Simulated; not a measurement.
Reaction (substitution at a C–O bond): `CO[SiH2]CS` + `CS[SiH](O)F` → `CO[SiH](F)SC` + `O[SiH2]CS`

Isolated molecules relaxed with PBE0-D4/def2-TZVP; ΔE leaves out vibrations. CCSD(T)/CBS is the MP2 limit (def2-TZVPP, def2-QZVPP) plus CCSD(T) − MP2 in def2-TZVPP, frozen cores. Functionals use def2-TZVPP. B3LYP here is the variant with VWN-RPA as its local correlation; programs differ in this. Each species was taken in one conformer, which may not be the lowest.

`CO[SiH2]CS`:

Cartesian coordinates in Å:
```
C 0.463 1.413 -1.612
O 0.476 0.680 -0.410
Si -0.832 -0.136 0.163
C -0.241 -1.061 1.670
S 1.167 -2.134 1.278
H 0.188 0.780 -2.464
H 1.466 1.808 -1.784
H -0.237 2.254 -1.561
H -1.347 -1.081 -0.866
H -1.917 0.823 0.521
H 0.001 -0.387 2.495
H -1.040 -1.724 2.012
H 1.854 -1.234 0.556
```

`CS[SiH](O)F`:

```xyz
10

C    -0.816    0.152    1.622
S    -0.634    1.083    0.069
Si    0.765   -0.148   -0.922
O     0.840    0.287   -2.486
F     0.293   -1.665   -0.751
H    -1.554    0.687    2.217
H     0.124    0.121    2.172
H    -1.172   -0.858    1.428
H     2.136   -0.086   -0.387
H     0.019    0.427   -2.961
```

`CO[SiH](F)SC`:

Cartesian coordinates in Å:
```
C 1.419 -1.124 -1.796
O 0.538 -1.616 -0.805
Si -0.489 -0.764 0.108
F -1.633 -0.080 -0.775
S 0.566 0.772 1.104
C -0.848 1.730 1.732
H 2.179 -1.883 -1.978
H 0.878 -0.933 -2.726
H 1.909 -0.200 -1.475
H -1.172 -1.713 1.005
H -0.431 2.570 2.286
H -1.456 2.106 0.911
H -1.459 1.133 2.409
```

`O[SiH2]CS`:

Z-matrix (Å, degrees):
```
Si
C 1 1.876
O 1 1.643 2 109.5
H 1 1.491 2 106.8 3 -121.6
H 1 1.484 2 112.3 3 118.1
S 2 1.818 1 108.8 3 55.0
H 2 1.093 1 109.8 3 -59.5
H 2 1.092 1 114.3 3 179.4
H 3 0.962 1 114.2 2 -43.7
H 6 1.344 2 97.1 1 57.1
```

```json
{"level": "PBE-D4", "ΔE (kJ/mol)": "-2.4", "difference from CCSD(T)/CBS": "0.1"}
{"level": "r2SCAN-D4", "ΔE (kJ/mol)": "-1.8", "difference from CCSD(T)/CBS": "0.7"}
{"level": "PBE0-D4", "ΔE (kJ/mol)": "-2.0", "difference from CCSD(T)/CBS": "0.5"}
{"level": "B3LYP-D4", "ΔE (kJ/mol)": "-2.0", "difference from CCSD(T)/CBS": "0.5"}
{"level": "ωB97M-V", "ΔE (kJ/mol)": "-2.0", "difference from CCSD(T)/CBS": "0.5"}
{"level": "r2SCAN", "ΔE (kJ/mol)": "-1.7", "difference from CCSD(T)/CBS": "0.8"}
{"level": "PBE0", "ΔE (kJ/mol)": "-1.2", "difference from CCSD(T)/CBS": "1.3"}
{"level": "B3LYP", "ΔE (kJ/mol)": "-0.4", "difference from CCSD(T)/CBS": "2.1"}
{"level": "HF/def2-TZVPP", "ΔE (kJ/mol)": "0.5", "difference from CCSD(T)/CBS": "3.0"}
{"level": "SCS-MP2/def2-TZVPP", "ΔE (kJ/mol)": "-1.7", "difference from CCSD(T)/CBS": "0.8"}
{"level": "CCSD/def2-TZVPP", "ΔE (kJ/mol)": "-1.3", "difference from CCSD(T)/CBS": "1.2"}
{"level": "HF/def2-QZVPP", "ΔE (kJ/mol)": "0.5", "difference from CCSD(T)/CBS": "3.0"}
{"level": "MP2/def2-QZVPP", "ΔE (kJ/mol)": "-2.4", "difference from CCSD(T)/CBS": "0.1"}
{"level": "SCS-MP2/def2-QZVPP", "ΔE (kJ/mol)": "-2.0", "difference from CCSD(T)/CBS": "0.5"}
{"level": "HF/CBS(def2)", "ΔE (kJ/mol)": "0.4", "difference from CCSD(T)/CBS": "2.9"}
{"level": "MP2/CBS(def2)", "ΔE (kJ/mol)": "-2.7", "difference from CCSD(T)/CBS": "-0.2"}
{"level": "CCSD(T)/CBS", "ΔE (kJ/mol)": "-2.5", "difference from CCSD(T)/CBS": "0"}
```

Largest T1 diagnostic among the species: 0.011.

CCSD(T)/CBS has its own doubt, a few kJ/mol and more with outer-core shells, so smaller differences from it don't rank the levels.

Wall times of runs on species here (10 to 13 atoms): PBE-D4/def2-TZVPP single point (4 runs), 2.3 to 3.8 s each on 2 to 4 threads, plus one NVIDIA H100 GPU for one of the runs; r2SCAN-D4/def2-TZVPP single point (4 runs), 3.4 to 6 s each on 2 to 4 threads, plus one NVIDIA H100 GPU for one of the runs; B97M-V/def2-TZVPP single point (2 runs), 9.5 to 12 s each on 2 to 4 threads; wB97M-V/def2-TZVPP single point (4 runs), 5.5 to 14 s each on 2 to 4 threads, plus one NVIDIA H100 GPU for one of the runs; PBE0-D4/def2-TZVP relaxation (4 runs), 29 to 39 s each on 2 to 4 threads, plus one NVIDIA H100 GPU for one of the runs; PBE0-D4/def2-TZVP vibrational analysis (2 runs), 2.3 to 3.5 min each on 2 to 4 threads. They ran on various AMD EPYC and Arm Neoverse processors (where recorded). Some hosts and some GPUs were shared, and the program was a development build.
